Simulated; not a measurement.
`BCl` + `BNC` → `BN(B)C` + HCl  (ligand exchange at a B–Cl bond)

Program: an electronic-structure code. Geometries: PBE0-D4/def2-TZVP. ΔE: electronic, gas phase. CCSD(T)/CBS is the MP2 limit (def2-TZVPP, def2-QZVPP) plus CCSD(T) − MP2 in def2-TZVPP, frozen cores. This one scheme is used for every species. DFT in def2-TZVPP.

| species | CAM-B3LYP energy (Eh) |
| --- | --- |
| `BCl` | -486.28252 |
| `BNC` | -121.32336 |
| `BN(B)C` | -146.77319 |
| HCl | -460.83220 |

Problem. Work out ΔE.

Solution. ΔE = (-146.77319) + (-460.83220) − (-486.28252) − (-121.32336) = 0.00049 Eh = +1.3 kJ/mol. CCSD(T)/CBS gives -2.6 kJ/mol.

Largest T1 diagnostic among the species: 0.012.

Leaving LDA and LC-ωPBE aside and taking each functional with its dispersion term where it has one, the values, not all of them listed here, spread over 9.0 kJ/mol, from BHLYP-D4 to PBE-D4. LDA lies −8.7 kJ/mol from PBE without D4. From PBE to PBE0 (25 % exact exchange), in def2-TZVPP and without D4, ΔE moves by −3.8 kJ/mol. The D4 term adds −4.9 kJ/mol with B3LYP and −2.7 kJ/mol with PBE0; it sums over pairs of atoms, weighted by their polarisabilities, and B3LYP, whose exchange is more repulsive, gets the larger term.

B3LYP here is the variant with VWN-RPA as its local correlation; programs differ in this.

Wall times of runs on species here (2 to 11 atoms): PBE0-D4/def2-TZVPP single point (4 runs), 0.2 to 2.2 s each; PBE0-D4/def2-TZVP vibrational analysis (4 runs), 1.5 s to 1.9 min each. They ran on 2 to 4 threads of AMD EPYC 7R13 or Arm Neoverse V2 (where recorded). Some hosts were shared, and the program was a development build.
